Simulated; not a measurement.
# A barrier at the coupled-cluster level

Start structure (CH4O2Zn, singlet), relaxed at PBE0-D4/def2-TZVP:

```json
{"atom": "Zn1", "x (Å)": "0.4382", "y (Å)": "-0.8339", "z (Å)": "0.8794"}
{"atom": "O2", "x (Å)": "-0.3330", "y (Å)": "-0.5423", "z (Å)": "-0.6790"}
{"atom": "C3", "x (Å)": "-0.7263", "y (Å)": "0.7075", "z (Å)": "-1.1748"}
{"atom": "H4", "x (Å)": "-1.4714", "y (Å)": "1.2040", "z (Å)": "-0.5384"}
{"atom": "O5", "x (Å)": "1.1015", "y (Å)": "-1.2725", "z (Å)": "2.4560"}
{"atom": "H6", "x (Å)": "-1.1830", "y (Å)": "0.5614", "z (Å)": "-2.1598"}
{"atom": "H7", "x (Å)": "0.1172", "y (Å)": "1.3994", "z (Å)": "-1.3043"}
{"atom": "H8", "x (Å)": "2.0569", "y (Å)": "-1.2236", "z (Å)": "2.5208"}
```

The step: CH₄O₂Zn ([CH3][O][Zn][OH]) → ZnH₂O ([OH][ZnH]) + CH₂O ([CH2][O]); bonds formed: Zn1–H4; bonds broken: Zn1–O2, C3–H4. Computed with an electronic-structure code (basis: def2-TZVPP and def2-QZVPP); correlated methods freeze the cores. The 3s and 3p shells of Cu and Zn are frozen; filled d shells are correlated. Extrapolation: Hartree–Fock as exp(−7.88 √X), correlation as X^−2.97. Energies below are by CCSD(T) at an estimated basis limit (MP2 extrapolated from triple and quadruple zeta, plus CCSD(T) − MP2 in triple zeta).

Task: What are the electronic barrier and the energy of the step, from the start structure to the end structure? (To be estimated.)

Result: By the calculation: Barrier 1.789 eV; step energy 0.990 eV (uphill); reverse barrier, their difference, 0.799 eV. Barrier and step energy count from the start structure, the reverse barrier from the end structure.

The saddle point: One imaginary mode of 490i cm⁻¹.
```json
{"pair": "Zn1–H4", "start (Å)": "3.13", "saddle (Å)": "1.64", "end (Å)": "1.53"}
{"pair": "Zn1–O2", "start (Å)": "1.76", "saddle (Å)": "2.07", "end (Å)": "2.42"}
{"pair": "C3–H4", "start (Å)": "1.10", "saddle (Å)": "1.66", "end (Å)": "3.06"}
```

Zero-point energy (harmonic, PBE0-D4): ZPE is 1.473 eV at the start and 1.320 eV at the saddle, so the barrier goes from 1.789 to 1.636 eV.

First-order rate constant out of the start structure at 698 K by transition-state theory, with harmonic vibrational free energies alone and no tunnelling: ΔA‡ = 1.767 eV, so k = (kB T/h) exp(−ΔA‡/kB T) ≈ 10^0 s⁻¹ (an order of magnitude at best: rotation, the number of equivalent paths and anharmonicity are left out).

The T1 diagnostic stays at or below 0.019.

Such eliminations are a main way in which metal alkyl precursors decompose in metal-organic vapour deposition.

Labels in which every atom is bracketed show which atoms are joined, not bond orders.

For scale, one of the runs: CCSD(T)/def2-TZVPP, 213 basis functions, launched by `dft run in.yaml --threads 4 --pin off --events-out ev --progress --plain --max-ram 9574MiB`. Hardware: 4 CPU threads of a Oxide Virtual Turin-like, shared host. Wall time 68 s; peak host memory 3.2 GiB.
